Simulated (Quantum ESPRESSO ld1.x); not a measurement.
The numbers below are computed, except where a source is named.
Task: All-electron atom: Np LXV in [Ar] 3d10 4s1 (the NIST ground configuration). Code: ld1.x of Quantum ESPRESSO 7.5. Model: Dirac Kohn-Sham, LDA (Slater exchange, Perdew-Zunger correlation), spin-unpolarised, spherical densities, point nucleus. Some entries of the table are withheld. Estimate them.

orbital  occ.  eigenvalue (eV)  <r> (bohr)
1s1/2       2          -122971     0.01342
2s1/2       2         -26313.2         (1)
2p1/2       2         -25548.6         (2)
2p3/2       4         -21486.5         (3)
3s1/2       2         -9443.71         (4)
3p1/2       2         -9109.45         (5)
3p3/2       4         -8125.25         (6)
3d3/2       4              (7)      0.1289
3d5/2       6              (8)      0.1340
4s1/2       1         -4725.13      0.2788

Result: 
(1) 2s1/2 <r> (bohr): 0.05544
(2) 2p1/2 <r> (bohr): 0.04482
(3) 2p3/2 <r> (bohr): 0.05512
(4) 3s1/2 <r> (bohr): 0.1420
(5) 3p1/2 <r> (bohr): 0.1330
(6) 3p3/2 <r> (bohr): 0.1502
(7) 3d3/2 eigenvalue (eV): -7620.71
(8) 3d5/2 eigenvalue (eV): -7418.01

Timing: the run behind this needed 1.2 s on one thread (processor not recorded).
